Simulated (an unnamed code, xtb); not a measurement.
Ranking isomers of C5H6BrFO

7 gas-phase structures of C5H6BrFO, from a drawn sample of its isomers (lower ones may exist). Each was relaxed with GFN2-xTB; where two conformers were screened, the lower at r2SCAN-D4/def2-SVP//GFN2-xTB is listed:

A. `C[C@@H]1C[C@@]1(F)C(=O)Br`, a singlet
B. `F[C@@H]1CCC=C(Br)O1`, a singlet
C. `F[C@H](Br)C1=COCC1`, a singlet
D. `CC(=O)/C(=C/Br)CF`, a singlet
E. `O=C1CC[C@@H](Br)[C@H]1F`, a singlet
F. `CC1=COC[C@]1(F)Br`, a singlet
G. `C=C[C@](C)(F)C(=O)Br`, a singlet

Question: Estimate their order in r2SCAN-D4/def2-SVP//GFN2-xTB energy at these geometries, lowest first.

Answer: Calculated order at r2SCAN-D4/def2-SVP//GFN2-xTB: E (0.0), B (4.7), A (6.8), G (7.4), F (9.5), D (13.7), C (14.8) kcal/mol. Less than 1 kcal/mol parts A and G, so the order within that pair means little.

Energies above the lowest of each column, in kcal/mol; the last columns are at r2SCAN-D4/def2-SVP geometries and were run for some of them only (a dash: not run or not comparable):

```csv
structure,GFN2-xTB,HF/STO-3G,r2SCAN-D4/def2-SVP//GFN2-xTB,r2SCAN-D4/def2-SVP,CCSD(T)/def2-SVP + ΔMP2/def2-TZVPP
E,5.3,0.0,0.0,0.0,0.0
B,0.0,1.6,4.7,4.7,6.4
A,16.1,30.5,6.8,6.7,15.1
G,24.6,39.7,7.4,6.4,8.1
F,6.5,8.6,9.5,9.4,12.5
D,23.7,39.7,13.7,13.5,–
C,10.1,13.4,14.8,–,–
```

CCSD(T)/def2-SVP + ΔMP2/def2-TZVPP puts E lowest of those it was run on; GFN2-xTB picks B. CCSD(T)/def2-SVP + ΔMP2/def2-TZVPP orders those it was run on as E (0.0), B (6.4), G (8.1), F (12.5), A (15.1) kcal/mol. Flexible structures stand in one conformer each, not always the lowest. Frequencies (GFN2-xTB) were run for A, B, E, F, G alone. The ΔMP2 step shifts differences by up to 5.0 kcal/mol, which makes them less sure. ΔMP2 is the change of the MP2 energy from the smaller to the larger basis.

Over these structures GFN2-xTB departs from r2SCAN-D4/def2-SVP//GFN2-xTB by 7.2 kcal/mol on average once a common shift is removed. The r2SCAN-D4/def2-SVP//GFN2-xTB energy: about 3.6 s on a shared host (unnamed code, xtb 6.7.1).

Hardware used for the timed runs behind this: 4 threads of Arm Neoverse V1. The machines were shared with other jobs. The unnamed code was a development build.
